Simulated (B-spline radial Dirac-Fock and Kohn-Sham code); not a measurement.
Method: Dirac-Fock energy differences between relaxed states, corrected for Breit and QED terms. Computed with a radial atomic solver. Free neutral atoms.

Q: Order these X-ray lines by photon energy, lowest first.
A. Tc Lℓ
B. Th Mζ2
C. Ag Lβ2
D. Po Mγ
E. Pm Lℓ
F. Rb Lγ2

A: F (2056.8 eV), A (2130.6 eV), B (2315.5 eV), D (2824.9 eV), C (3349.0 eV), E (4807.0 eV).
